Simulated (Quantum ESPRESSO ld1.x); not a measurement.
ld1.x (Quantum ESPRESSO 7.5) input

```
 &input
    zed=84.0,
    iswitch=1,
    rel=2,
    dft='BLYP',
    config='[Kr] 4d10 4f1',
    rel_dist='average',
    verbosity='high',
    lsmall=.true.,
    prefix='ld1',
    max_out_wfc=37,
    file_charge='ld1.rho',
 /
```

Command: `OMP_NUM_THREADS=1 ld1.x < ld1.in > ld1.out`

It prints, in part:

```
     Program LD1 v.7.5 starts

     --------------------------- All-electron run ----------------------------

     dirac relativistic calculation

     atomic number is 84.00
     dft =BLYP   lsd =0 sic =0 latt =0  beta=0.20 tr2=1.0E-14
     Exchange-correlation= BLYP
                           (   1   3   1   3   0   0   0)
     mesh =2131 r(mesh) = 100.40211 a.u. xmin = -8.00 dx = 0.00800
     1 Ry =  13.60569312 eV, c = 137.03599908

     n l j   nl                  e(Ry)          e(Ha)          e(eV)
     Spin orbit split results
     1 0 0.5 1S 1( 2.00)   -6954.448602454   -3477.224301227 -94620.0935246
     2 0 0.5 2S 1( 2.00)   -1344.540276453    -672.270138226 -18293.4023929
     2 1 0.5 2P 1( 2.00)   -1296.402407189    -648.201203595 -17638.4533161
     2 1 1.5 2P 1( 4.00)   -1115.853478073    -557.926739036 -15181.9599929
     3 0 0.5 3S 1( 2.00)    -409.276640618    -204.638320309  -5568.4923747
     3 1 0.5 3P 1( 2.00)    -387.771145301    -193.885572650  -5275.8952049
     3 1 1.5 3P 1( 4.00)    -346.728237264    -173.364118632  -4717.4779933
     4 0 0.5 4S 1( 2.00)    -169.270199004     -84.635099502  -2303.0383825
     4 1 0.5 4P 1( 2.00)    -159.837582455     -79.918791228  -2174.7010964
     4 1 1.5 4P 1( 4.00)    -147.769068173     -73.884534086  -2010.5005946
     3 2 1.5 3D 1( 4.00)    -311.946992613    -155.973496306  -4244.2550521
     3 2 2.5 3D 1( 6.00)    -303.287647301    -151.643823651  -4126.4386572
     4 2 1.5 4D 1( 4.00)    -132.685529022     -66.342764511  -1805.2785897
     4 2 2.5 4D 1( 6.00)    -130.226923656     -65.113461828  -1771.8275596
     4 3 2.5 4F 1( 0.43)    -111.816511226     -55.908255613  -1521.3411378
     4 3 3.5 4F 1( 0.57)    -111.119591218     -55.559795609  -1511.8590581
     Averaged results
     1 0     1S 1( 2.00)   -6954.448602454   -3477.224301227 -94620.0935246
     2 0     2S 1( 2.00)   -1344.540276453    -672.270138226 -18293.4023929
     2 1     2P 1( 6.00)   -1176.036454445    -588.018227223 -16000.7911006
     3 0     3S 1( 2.00)    -409.276640618    -204.638320309  -5568.4923747
     3 1     3P 1( 6.00)    -360.409206610    -180.204603305  -4903.6170638
     4 0     4S 1( 2.00)    -169.270199004     -84.635099502  -2303.0383825
     4 1     4P 1( 6.00)    -151.791906267     -75.895953133  -2065.2340952
     3 2     3D 1(10.00)    -306.751385426    -153.375692713  -4173.5652152
     4 2     4D 1(10.00)    -131.210365803     -65.605182901  -1785.2079717
     4 3     4F 1( 1.00)    -111.418271222     -55.709135611  -1515.9228065

     final scf error:  2.4E-15 reached in  33 iterations

     Etot =  -42947.633935 Ry,  -21473.816967 Ha, -584332.327673 eV

     Ekin =   50752.788577 Ry,   25376.394289 Ha,  690526.866515 eV
     Encl = -103789.043628 Ry,  -51894.521814 Ha,-1412121.877132 eV
     Eh   =   10783.027645 Ry,    5391.513822 Ha,  146710.565075 eV
     Exc  =    -694.406529 Ry,    -347.203264 Ha,   -9447.882131 eV

     normalization and overlap integrals

     s(1S/1S) =  1.000000  <r> =   0.0155  <r2> =    0.0003  r(max) =   0.0094
     LC norm =  0.89654365 + SC norm =  0.10345635 =  1.00000000
     s(2S/2S) =  1.000000  <r> =   0.0647  <r2> =    0.0050  r(max) =   0.0553
     LC norm =  0.97605277 + SC norm =  0.02394723 =  1.00000000
     s(2P/2P) =  1.000000  <r> =   0.0529  <r2> =    0.0035  r(max) =   0.0408
     LC norm =  0.97595841 + SC norm =  0.02404159 =  1.00000000
     s(2P/2P) =  1.000000  <r> =   0.0621  <r2> =    0.0047  r(max) =   0.0483
     LC norm =  0.97901243 + SC norm =  0.02098757 =  1.00000000
     s(3S/3S) =  1.000000  <r> =   0.1673  <r2> =    0.0321  r(max) =   0.1552
     LC norm =  0.99182545 + SC norm =  0.00817455 =  1.00000000
     s(3P/3P) =  1.000000  <r> =   0.1579  <r2> =    0.0291  r(max) =   0.1456
     LC norm =  0.99188989 + SC norm =  0.00811011 =  1.00000000
     s(3P/3P) =  1.000000  <r> =   0.1741  <r2> =    0.0352  r(max) =   0.1603
     LC norm =  0.99275264 + SC norm =  0.00724736 =  1.00000000
     s(4S/4S) =  1.000000  <r> =   0.3490  <r2> =    0.1372  r(max) =   0.3400
     LC norm =  0.99674383 + SC norm =  0.00325617 =  1.00000000
     s(4P/4P) =  1.000000  <r> =   0.3462  <r2> =    0.1361  r(max) =   0.3346
     LC norm =  0.99682259 + SC norm =  0.00317741 =  1.00000000
     s(4P/4P) =  1.000000  <r> =   0.3730  <r2> =    0.1575  r(max) =   0.3625
     LC norm =  0.99711371 + SC norm =  0.00288629 =  1.00000000
     s(3D/3D) =  1.000000  <r> =   0.1510  <r2> =    0.0267  r(max) =   0.1251
     LC norm =  0.99289773 + SC norm =  0.00710227 =  1.00000000
     s(3D/3D) =  1.000000  <r> =   0.1559  <r2> =    0.0283  r(max) =   0.1291
     LC norm =  0.99312515 + SC norm =  0.00687485 =  1.00000000
     s(4D/4D) =  1.000000  <r> =   0.3639  <r2> =    0.1517  r(max) =   0.3483
     LC norm =  0.99727102 + SC norm =  0.00272898 =  1.00000000
     s(4D/4D) =  1.000000  <r> =   0.3715  <r2> =    0.1579  r(max) =   0.3539
     LC norm =  0.99734371 + SC norm =  0.00265629 =  1.00000000
     s(4F/4F) =  1.000000  <r> =   0.3443  <r2> =    0.1350  r(max) =   0.2944
     LC norm =  0.99761922 + SC norm =  0.00238078 =  1.00000000
     s(4F/4F) =  1.000000  <r> =   0.3475  <r2> =    0.1374  r(max) =   0.2968
     LC norm =  0.99764718 + SC norm =  0.00235282 =  1.00000000

     LC charge = 46.42831174 + SC charge =  0.57168826 = 47.00000000

     ------------------------ End of All-electron run ------------------------
```

Run on one thread of a shared host, so times are rough (Intel(R) Xeon(R) Processor @ 2.60GHz): 0.64 s of CPU time, 1.1 s wall, 33 iterations on 2131 mesh points.
